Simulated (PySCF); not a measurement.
Isomers of CH7B3. All species are isolated molecules in the gas phase. One relaxed conformer stands for each flexible species; it need not be the lowest. Strings in code marks are SMILES.

The LUMO from two functionals at the same geometries (B3LYP-D3(BJ)/def2-TZVP), both in PySCF: PBE-D3(BJ)/def2-TZVP and B3LYP-D3(BJ)/def2-TZVP. B3LYP has the VWN-RPA correlation part, as in Gaussian. 

```csv
species,PBE-D3(BJ)/def2-TZVP (eV)
`BBCB`,-2.89
`BBBC`,-2.54
`BC(B)B`,-2.82
`BB(B)C`,-3.05
```

Question: What does B3LYP-D3(BJ)/def2-TZVP give for each?

Answer: 
- `BBCB`: -2.08
- `BBBC`: -1.80
- `BC(B)B`: -2.04
- `BB(B)C`: -2.31
Over these rows, drawn at random from the members with no instability flagged (it was tested for open shells, ions and some series alone), PBE minus B3LYP-D3(BJ): mean -0.77 eV, from -0.81 eV to -0.74 eV.
